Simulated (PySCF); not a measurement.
Sb(SiH3)3: computed shieldings and shifts

Sb(SiH3)3, H9SbSi3, point group C1.

Geometry (Å), atoms numbered from 1 in this order:
```xyz
13

Sb    0.0502   -0.0032    1.5609
Si    2.1146   -0.0137    0.0166
H     1.7269   -0.0108   -1.4279
H     2.9339   -1.2320    0.2986
H     2.9409    1.1993    0.3013
Si   -1.0327    1.8284    0.1051
H    -0.9489    1.5015   -1.3523
H    -0.3314    3.1252    0.3529
H    -2.4702    1.9746    0.4885
Si   -1.0675   -1.8287    0.1234
H    -0.8497   -1.5937   -1.3378
H    -2.5365   -1.8379    0.4009
H    -0.4990   -3.1610    0.4919
```

GIAO calculations in PySCF 2.14 on the PBE0-D3(BJ)/def2-SVP structure: isolated species, scalar relativity only through the core potential, equivalent atoms averaged; basis pcSseg-1 (def2-TZVP on Sb).

Question: Give the isotropic shieldings (ppm) with B3LYP, PBE0.

Answer: 
| atoms | environment | B3LYP | PBE0 |
| --- | --- | --- | --- |
| Si2/Si6/Si10 | silicon bonded to Sb, 3 H | 409.6 | 426.6 |
| H3/H4/H5/H7/H8/H9/H11/H12/H13 | hydrogen on a silicon bonded to Sb | 27.45 | 27.25 |
| HOMO–LUMO gap (eV) | – | 6.16 | 6.54 |

Question: And the chemical shifts, against references computed in the same way?

Answer: 
| atoms | nucleus, reference | B3LYP | PBE0 |
| --- | --- | --- | --- |
| Si2/Si6/Si10 | 29Si, TMS | -71.8 | -74.6 |
| H3/H4/H5/H7/H8/H9/H11/H12/H13 | 1H, TMS | 3.93 | 4.02 |

Question: Which part of the shielding of Si2/Si6/Si10 depends on the functional?

Answer: Diamagnetic: B3LYP 880, PBE0 880 ppm; paramagnetic: B3LYP -470, PBE0 -453 ppm. The diamagnetic part, set mainly by inner electrons, hardly moves; the paramagnetic part goes with low-lying magnetically allowed excitations and carries the spread.

Sb is described by an effective core potential, so it has no shielding of its own here; spin–orbit effects on the atoms bonded to it, which can be large, are absent, and the values of these neighbours are rough.

Wall-clock times with 13 atoms in the input: B3LYP/pcSseg-1 Sb:def2-TZVP NMR shielding, 19 s; PBE0/pcSseg-1 Sb:def2-TZVP NMR shielding, 29 s. They ran on one thread of Arm Neoverse V1. The times give a sense of scale, and aren't a controlled comparison. The hosts were shared, so the times are rough.
